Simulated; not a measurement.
# A basis-limit estimate, worked out

An elementary step of C2H5BF2, singlet (BHF₂ ([F][BH][F]) + C₂H₄ (C=C) → C₂H₅BF₂ ([CH3][CH2][B]([F])[F]); bonds formed: B1–C5, H2–C6; bonds broken: B1–H2). “Start” is the structure reached by relaxing down from the saddle towards the reactants; PBE0-D4/def2-TZVP structures. The saddle:

```xyz
10
angstrom
B -0.6558 0.2961 -0.6497
H -1.3826 -0.4878 0.0424
F -0.5507 -0.2164 -1.9131
F -1.1371 1.5681 -0.5076
C 0.9836 0.2507 0.0919
C 0.1257 -0.5821 0.7917
H 1.6483 -0.1650 -0.6521
H 1.1844 1.2470 0.4596
H 0.1211 -1.6524 0.6196
H -0.3369 -0.2583 1.7170
```

Program: an electronic-structure code. Basis: def2-TZVPP and def2-QZVPP. Cores are frozen in the correlated methods.

Energies in eV:

| quantity | saddle | start |
| --- | --- | --- |
| Hartree–Fock, triple zeta (X = 3) | -8227.81468 | -8229.60980 |
| Hartree–Fock, quadruple zeta (X = 4) | -8228.18208 | -8229.98930 |
| MP2 correlation, X = 3 | -26.01631 | -25.39578 |
| MP2 correlation, X = 4 | -28.10897 | -27.47915 |
| CCSD(T) correlation, X = 3 | -27.69521 | -27.14088 |

(1) Work out the barrier at the basis limit: extrapolate Hartree–Fock as E(X) = E∞ + A exp(−7.88 √X) and the MP2 correlation as E(X) = E∞ + B X^−2.97 (the exponents that Neese and Valeev fitted for def2-TZVPP and QZVPP), then add CCSD(T) − MP2 in triple zeta.

No T1 diagnostic of these runs exceeds 0.013.

Answers

(1) Each step is linear, so take the differences first (saddle − start): Hartree–Fock 1.79512 (X = 3) and 1.80722 (X = 4); MP2 correlation -0.62053 and -0.62982; CCSD(T) correlation -0.55433.
Two points give E∞ = E(4) + w [E(4) − E(3)], with w = 1/(exp(7.88 (2 − √3)) − 1) = 0.1377 for Hartree–Fock and w = 1/((4/3)^2.97 − 1) = 0.7407 for the correlation.
Hartree–Fock: 1.80722 + 0.1377 × 0.01210 = 1.8089 eV.
MP2 correlation: -0.62982 + 0.7407 × (-0.00929) = -0.6367 eV.
CCSD(T) − MP2: -0.55433 − (-0.62053) = 0.0662 eV.
Sum: 1.8089 + (-0.6367) + 0.0662 = 1.2384 eV, or 28.56 kcal/mol. Plain CCSD(T) in triple zeta gives 1.2408 eV, so the larger basis shifts the result by -0.0024 eV.

Labels in which every atom is bracketed show which atoms are joined, not bond orders.

For scale, one of the runs: CCSD(T)/def2-TZVPP, 225 basis functions (an equivalent command: `dft run in.yaml --threads 4`). Time: 96 s of wall clock on 4 CPU threads; the host was shared. Peak host memory: 4 GiB.
